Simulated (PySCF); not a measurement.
CH8ClFSi3, SMILES C[Si@H](Cl)[Si@@H](F)[SiH3].

The structure is a stationary point at B3LYP-D3(BJ)/def2-SVP. The structure was generated by enumeration; whether it is a known compound was not checked. The values are those of a single conformer.

Two levels are set side by side: PBE/def2-TZVP (PySCF) and B3LYP/def2-TZVP (PySCF). Same geometry, gas phase. Differences are taken from unrounded values.

```tsv
quantity	B3LYP	PBE	PBE minus B3LYP
orbital gap (eV)	6.23	4.58	-1.65
highest occupied level (eV)	-7.57	-6.62	0.95
lowest empty level (eV)	-1.34	-2.04	-0.70
dipole moment (D)	0.84	0.90	0.06
mean polarisability (bohr³)	107.2	111.3	4.1
```

PBE's occupied levels lie high since its potential decays too fast outside the molecule; exact exchange lowers them and widens the gap. PBE's more diffuse valence density responds more strongly to a field. Differences between two approximate levels are no errors against the true value.

Rough cost on one machine, each run with all the roots and properties that it gave: B3LYP against PBE within a factor of 2.
